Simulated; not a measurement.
Reactions of CH5FSiZn (`C[SiH](F)[ZnH]`).

Computed with an electronic-structure code on PBE0-D4/def2-TZVP structures; ΔE is electronic, products minus reactants. CCSD(T)/CBS is the MP2 limit (def2-TZVPP, def2-QZVPP) plus CCSD(T) − MP2 in def2-TZVPP, frozen cores. This one scheme is used for every species, atoms too. Functionals use def2-TZVPP. B3LYP here is the variant with VWN-RPA as its local correlation; programs differ in this. No spin–orbit coupling; open shells (•) take unrestricted orbitals. Spin–orbit coupling would lower the free atoms: a little for C, F, Si. For Ge outer-core shells are correlated without core-valence functions, so the limit isn't a true one: a few kJ/mol of doubt a bond, and 10 to 20 or more in all where bonds break to atoms. Scalar relativity is left out up to krypton. Each species was taken in one conformer, which may not be the lowest.

```json
{"reaction": "`C[SiH](F)[ZnH]` → `[F][Zn][CH2][SiH3]`", "CCSD(T)/CBS(def2) (eV)": "?"}
{"reaction": "`C[SiH](F)[ZnH]` + `NC[SiH3]` → `N[CH]([SiH3])[ZnH]` + `C[SiH2]F`", "CCSD(T)/CBS(def2) (eV)": "0.29"}
{"reaction": "`C[SiH](F)[ZnH]` + H–F → `C[SiH](F)F` + `[ZnH2]`", "CCSD(T)/CBS(def2) (eV)": "-1.57"}
{"reaction": "`C[SiH](F)[ZnH]` → `F[CH]([SiH3])[ZnH]`", "CCSD(T)/CBS(def2) (eV)": "2.90"}
{"reaction": "`C[SiH](F)[ZnH]` + `BCl` → `Cl[BH][ZnH]` + `C[SiH2]F`", "CCSD(T)/CBS(def2) (eV)": "0.24"}
{"reaction": "`C[SiH](F)[ZnH]` → `C[SiH]` + `[F][ZnH]`", "CCSD(T)/CBS(def2) (eV)": "2.94"}
{"reaction": "`C[SiH](F)[ZnH]` → `F[SiH]` + `[CH3][ZnH]`", "CCSD(T)/CBS(def2) (eV)": "2.35"}
{"reaction": "`C[SiH](F)[ZnH]` + `[OH][Al]([F])[F]` → `[OH][Al]([F])[ZnH]` + `C[SiH](F)F`", "CCSD(T)/CBS(def2) (eV)": "?"}
{"reaction": "`C[SiH](F)[ZnH]` + `F[CH]([SiH3])[GeH3]` → `C[SiH](F)[GeH3]` + `F[CH]([SiH3])[ZnH]`", "CCSD(T)/CBS(def2) (eV)": "?"}
{"reaction": "`C[SiH](F)[ZnH]` → C• + F• + 5 H• + Si• + Zn (atom)", "CCSD(T)/CBS(def2) (eV)": "29.53"}
```

**Question.** Fill in the missing values. (Estimate.)

**Answer.** Computed: `C[SiH](F)[ZnH]` → `[F][Zn][CH2][SiH3]`: +0.53 eV; `C[SiH](F)[ZnH]` + `[OH][Al]([F])[F]` → `[OH][Al]([F])[ZnH]` + `C[SiH](F)F`: -0.19 eV; `C[SiH](F)[ZnH]` + `F[CH]([SiH3])[GeH3]` → `C[SiH](F)[GeH3]` + `F[CH]([SiH3])[ZnH]`: -0.07 eV.

Largest T1 diagnostic: 0.018, for `[F][ZnH]`.

Wall-clock times of runs on species here (2 to 11 atoms): PBE0-D4/def2-TZVPP single point (19 runs), 0.15 to 4 s each on 2 to 4 threads; CCSD(T)/def2-TZVPP single point (10 runs), 0.25 s to 3.6 min each on 2 to 4 threads, plus one NVIDIA H100 GPU for 3 of the runs; CCSD(T)/def2-QZVPP single point (4 runs), 0.75 s to 3.9 min each on 2 threads; PBE0-D4/def2-TZVP relaxation (19 runs), 0.76 to 62 s each on 2 to 4 threads; MP2/def2-QZVPP single point (6 runs), 11 to 27 s each on 2 to 4 threads; PBE0-D4/def2-TZVP vibrational analysis (15 runs), 1.2 s to 3 min each on 2 to 4 threads. They ran on various AMD EPYC, Arm Neoverse and Intel Xeon processors (where recorded). Some hosts and some GPUs were shared, and the program was a development build.
